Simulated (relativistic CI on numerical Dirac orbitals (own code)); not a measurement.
**Calculated levels, Pa14+**

Method of calculation: Dirac-Coulomb-Breit CI, separate exchange-only KLI orbitals for each configuration, QED by a radiative potential, unscaled Slater integrals (own radial code, finite nucleus).

Configuration list (outside the closed core [Kr] 4d10 4f14): 5s²5p⁶5d⁹, 5s²5p⁶5d⁸5f, 5s²5p⁵5d¹⁰, 5s²5p⁶5d⁸6s, 5s²5p⁶5d⁸6p, 5s²5p⁶5d⁸5g, 5s5p⁶5d¹⁰, 5s²5p⁵5d⁹5f, 5s²5p⁶5d⁷5f6s, 5s²5p⁶5d⁷6s6p, 5s²5p⁶5d⁸6d, 5s²5p⁶5d⁸7s, 5s²5p⁵5d⁹5g, 5s²5p⁵5d⁹6s, 5s²5p⁶5d⁷6s², 5s²5p⁶5d⁶5f6s², 5s²5p⁶5d⁶6s²6p, 5s²5p⁶5d⁶5g6s². Double excitations out of closed p, d and f shells are left out; levels of such configurations are missing from the list, as are those of other unlisted configurations, and high levels can miss mixing partners.

The lowest level is 5s²5p⁶5d⁹ ²D5/2, with 100 % of that term; Hund's rules for 5s²5p⁶5d⁹ give ²D with J = 5/2, in agreement.

```csv
No.,Configuration,Term,J,E (cm⁻¹),%,Landé g
1,5s²5p⁶5d⁹,²D,5/2,0,100,1.199
2,5s²5p⁶5d⁹,²D,3/2,65391,100,0.798
3,5d⁸(3F)6s,⁴F,9/2,582724,91,1.313
4,5d⁸(3F)6s,²F,7/2,594317,55,1.146
5,5d⁸(1D)6s,²D,5/2,601432,46,1.355
6,5d⁸(1D)6s,²D,3/2,606131,52,0.948
7,5d⁸(3P)6s,⁴P,1/2,633829,52,2.205
8,5d⁸(3F)6s,⁴F,7/2,648527,65,1.199
9,5d⁸(3F)6s,⁴F,5/2,649166,74,1.032
10,5d⁸(3P)6s,⁴P,3/2,663466,64,1.339
11,5d⁸(3P)6s,⁴P,5/2,665194,42,1.234
12,5d⁸(3P)6s,²P,3/2,673512,56,1.275
13,5d⁸(1G)6s,²G,9/2,675898,91,1.129
14,5d⁸(1G)6s,²G,7/2,677875,87,0.920
15,5d⁸(3P)6s,²P,1/2,679211,73,1.199
16,5d⁸(3F)6s,⁴F,3/2,721925,45,0.698
17,5d⁸(3F)6s,²F,5/2,725793,39,1.061
18,5d⁸(3F)6p,⁴D°,7/2,764721,52,1.297
19,5d⁸(1S)6s,²S,1/2,768318,61,1.931
20,5d⁸(3F)6p,²G°,9/2,769732,40,1.161
21,5d⁸(1D)6p,²D°,3/2,778054,26,1.297
22,5d⁸(1D)6p,²F°,5/2,782810,38,1.085
23,5s²5p⁵5d¹⁰,²P°,3/2,797035,50,1.345
24,5d⁸(3F)5f,⁴F°,5/2,805848,32,1.161
25,5d⁸(3F)5f,⁴F°,7/2,808308,52,1.231
26,5d⁸(1S)6p,²P°,1/2,809543,49,0.707
27,5d⁸(3F)5f,⁴D°,3/2,814173,29,1.237
28,5d⁸(3F)5f,⁴F°,9/2,817421,61,1.256
29,5d⁸(1D)5f,²F°,5/2,820260,37,1.149
30,5d⁸(3F)5f,⁴I°,13/2,821573,41,1.100
31,5d⁸(3F)5f,⁴I°,15/2,822459,88,1.184
32,5d⁸(1G)5f,²P°,1/2,823943,41,1.209
33,5d⁸(3F)5f,⁴H°,11/2,826133,43,1.156
34,5d⁸(3F)6p,⁴G°,7/2,828296,29,1.133
35,5d⁸(3F)6p,⁴F°,5/2,829595,35,1.118
36,5d⁸(3F)6p,⁴G°,7/2,829706,25,1.146
37,5d⁸(3F)5f,⁴H°,13/2,830081,63,1.168
38,5d⁸(3F)5f,²G°,9/2,831403,43,1.055
39,5d⁸(1D)5f,²D°,3/2,834446,36,1.056
40,5d⁸(3F)5f,²H°,11/2,842172,42,1.125
41,5d⁸(3P)6p,⁴P°,1/2,844186,53,1.818
42,5d⁸(3P)6p,⁴D°,3/2,844407,28,1.175
43,5d⁸(1D)5f,²H°,9/2,845072,24,1.059
44,5d⁸(1D)5f,²G°,7/2,845282,45,0.958
45,5d⁸(3P)6p,²D°,5/2,847294,23,1.073
```

Energies count from the lowest computed level; ° marks odd parity. Percentages are summed over parent terms; the parents shown are those of the largest component, closed shells are left out there.

The mean weight of the leading LS term, summed over parents, in these 45 levels is 51 %, and that of the leading jj configuration (from the same eigenvectors) 85 %, so jj coupling describes them better and the LS labels are nominal.

At this charge energies of transitions that change n are usually good to better than 1 %, and those within a shell (Δn = 0) to a few per cent. Levels and lines within the n = 5 or 6 shells can be off by up to 10 % or somewhat more, and those that change n by about 2 %, since core polarisation is missing.

LS names give the leading component of a level, which can be under half, so a name can repeat, a term be missing and a line seem to break the LS rules.

Cost: the run behind this took 3.4 s of wall time on one thread of Arm Neoverse N1. The host was shared with other jobs.
